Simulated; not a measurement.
Bk4+, configuration [Rn] 5f7. All-electron calculation, scalar-relativistic Kohn-Sham, PBE, spin-polarised, spherical densities, point nucleus; open shells are filled with parallel spins first (spin-orbit coupling, left out, can overturn this in heavy ions). Program: a radial shooting solver on a logarithmic mesh with Libxc functionals.

Normalised radial functions P(r) = r R(r), r in bohr:

r           6s up  6p down
0.001667   0.1103   0.0063
0.002224   0.1253   0.0098
0.002966   0.1383   0.0153
0.003987   0.1465   0.0240
0.005318   0.1449   0.0366
0.00715    0.1273   0.0553
0.009537   0.0886   0.0804
0.01282    0.0225   0.1129
0.0171    -0.0643   0.1473
0.02281   -0.1555   0.1744
0.03067   -0.2149   0.1748
0.0409    -0.1873   0.1237
0.05499   -0.0377   0.0038
0.07334    0.1786  -0.1496
0.09782    0.3051  -0.2447
0.1315     0.1542  -0.1559
0.1754    -0.2193   0.1155
0.2358    -0.4195   0.3378
0.3145    -0.0788   0.1906
0.4195     0.4879  -0.2593
0.564      0.5072  -0.5015
0.7523    -0.2158  -0.1347
1.011     -0.9547   0.5558
1.349     -1.0210   0.9360
1.814     -0.5946   0.8069
2.419     -0.2044   0.4313
3.226     -0.0386   0.1410
4.338     -0.0031   0.0234

6s up: eigenvalue -99.130 eV, 5 radial nodes at r = 0.0139, 0.0580, 0.149, 0.327, 0.701 bohr, <r> = 1.29 bohr, 90 % of the charge inside 1.82 bohr. 6p down: eigenvalue -62.633 eV, 4 radial nodes at r = 0.0554, 0.157, 0.358, 0.799 bohr, <r> = 1.59 bohr, 90 % of the charge inside 2.28 bohr.

The run behind this took 0.49 s (wall time) on one thread (processor not recorded).
